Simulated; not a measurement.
Relaxations of different proposals for one formula. [C3H11OSi]+, drawn as C[Si](C)(C)[OH2+]. Multiplicity 1 throughout.

Atoms are numbered as in this geometry, which each start damages in one way:

```xyz
16

C     -0.0229     1.5946    -1.0816
Si     0.1841    -0.0491    -0.1753
C     -0.5997    -1.5975    -0.9179
C      1.6346    -0.2300     1.0189
O     -1.2662     0.2054     1.2812
H      0.6751     1.6633    -1.9124
H      0.1728     2.4483    -0.4362
H     -1.0207     1.7136    -1.4996
H     -0.7133    -2.3877    -0.1779
H      0.0164    -1.9999    -1.7176
H     -1.5810    -1.4000    -1.3454
H      1.4931    -1.0621     1.7053
H      2.5570    -0.4183     0.4755
H      1.7964     0.6678     1.6145
H     -1.1214     0.7156     2.0871
H     -2.2045     0.1359     1.0813
```
Charge +1, spin multiplicity 1.

Method: PBE0/def2-TZVP, restricted as run.

|  | start | first stationary point | final structure | point group | ΔE (kcal/mol) |
|---|---|---|---|---|---|
| A | positions of Si2 and C4 exchanged | minimum | CC(C)([OH2+])[SiH3] | C1 | 69.4 |
| B | positions of Si2 and O5 exchanged | minimum | C[SiH2][O+](C)C | Cs | 42.0 |
| C | bond C3-H9 stretched by 0.5 A | minimum | same bonds | Cs | 0.0 |
| D | bond O5-H15 stretched by 0.9 A | minimum | same bonds | Cs | 0.0 |
| E | all coordinates scaled by 1.25 | minimum | same bonds | Cs | 0.0 |
| F | all coordinates scaled by 0.88 | minimum | same bonds | Cs | 0.0 |

ΔE is the electronic energy of the final structure above the lowest one found. Bonds are judged by distance (1.2 times the sum of covalent radii, 1.32 for bridging hydrogen, 1.5 where pieces are held stiffly; atoms across a flat four-ring of two O, N, S or halogen bridges, and doubly bridged s-block atoms, are not joined). An optimiser finds the nearest stationary point, so a lower structure may exist.
